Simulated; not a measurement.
Reactions of C3H10B2, SMILES `BCB(C)C`.

Gas-phase electronic energies from the program, PBE0-D4/def2-TZVP geometries. CCSD(T)/CBS adds triple-zeta CCSD(T) − MP2 to the extrapolated MP2 energy (def2 sets, frozen cores). This one scheme is used for every species. DFT in def2-TZVPP. B3LYP here is the variant with VWN-RPA as its local correlation; programs differ in this. Each species was taken in one conformer, which may not be the lowest.

```csv
reaction,CCSD(T)/CBS(def2) (eV)
`BCB(C)C` + `C=[CH][AlH][CH3]` → `B[C](=C)[AlH][CH3]` + `CB(C)C`,-0.01
`BCB(C)C` + `C[Si](O)(O)O` → `BO[Si](C)(O)O` + `CB(C)C`,-1.20
`BCB(C)C` + `C=C=N` → `C=C=NB(C)C` + `BC`,-0.99
`BCB(C)C` + `C=S` → `CB(C)C=S` + `BC`,?
`BCB(C)C` + `CCCO` → `BOCCC` + `CB(C)C`,-1.37
`BCB(C)C` + H₂ → `CBC` + `BC`,?
```

Q: Fill in the missing values. (An estimate is asked.)

A: The calculation gave: `BCB(C)C` + `C=S` → `CB(C)C=S` + `BC`: -0.03 eV; `BCB(C)C` + H₂ → `CBC` + `BC`: +0.04 eV.

Largest T1 diagnostic: 0.016, for `C=S`.

Wall-clock times of runs on species here: PBE0-D4/def2-TZVP vibrational analysis (9 runs), 0.15 s to 2.9 min each. They ran on 2 to 4 threads of various Arm Neoverse and Intel Xeon processors (where recorded). Some shared hosts; development build.
